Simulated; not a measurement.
Kinetic energies: the exact non-interacting value of the Kohn-Sham orbitals and orbital-free approximations, as 100 (|E| - |E exact|)/|E exact|, negative where the magnitude is too small. Species: Eu [Xe] 4f7 6s2; Mo [Kr] 4d5 5s1; Cr [Ar] 3d5 4s1. All-electron calculation, non-relativistic Kohn-Sham, PBE, spin-polarised, spherical densities, point nucleus. Program: a radial shooting solver on a logarithmic mesh with Libxc functionals. Every spin shell is full or empty, so the densities are truly spherical. Functionals are evaluated on that one density, not self-consistently.

[
 {"functional": "exact (hartree)", "Eu": "10423.3", "Mo": "3975.27", "Cr": "1043.36"},
 {"functional": "Thomas-Fermi", "Eu": "-5.02", "Mo": "-5.57", "Cr": "-6.70"},
 {"functional": "von Weizsacker", "Eu": "-61.51", "Mo": "-55.96", "Cr": "-46.58"},
 {"functional": "TF + vW", "Eu": "+33.48", "Mo": "+38.47", "Cr": "+46.72"},
 {"functional": "TF + vW/9", "Eu": "-0.74", "Mo": "-0.68", "Cr": "-0.77"},
 {"functional": "TF + vW/5", "Eu": "+2.68", "Mo": "+3.24", "Cr": "+3.98"},
 {"functional": "APBEK", "Eu": "+0.03", "Mo": "+0.14", "Cr": "+0.09"},
 {"functional": "Thakkar", "Eu": "-0.73", "Mo": "-0.50", "Cr": "-0.38"},
 {"functional": "Pearson", "Eu": "-0.93", "Mo": "-0.97", "Cr": "-1.36"},
 {"functional": "LKT", "Eu": "+17.47", "Mo": "+20.54", "Cr": "+25.85"},
 {"functional": "PG1", "Eu": "+13.66", "Mo": "+16.19", "Cr": "+20.64"},
 {"functional": "DePristo-Kress", "Eu": "-0.20", "Mo": "-0.06", "Cr": "-0.08"},
 {"functional": "Ernzerhof", "Eu": "-0.50", "Mo": "-0.37", "Cr": "-0.30"}
]

Run times: 3 timed runs behind this took 0.15 to 0.25 s of wall time each, on one thread (processor not recorded).
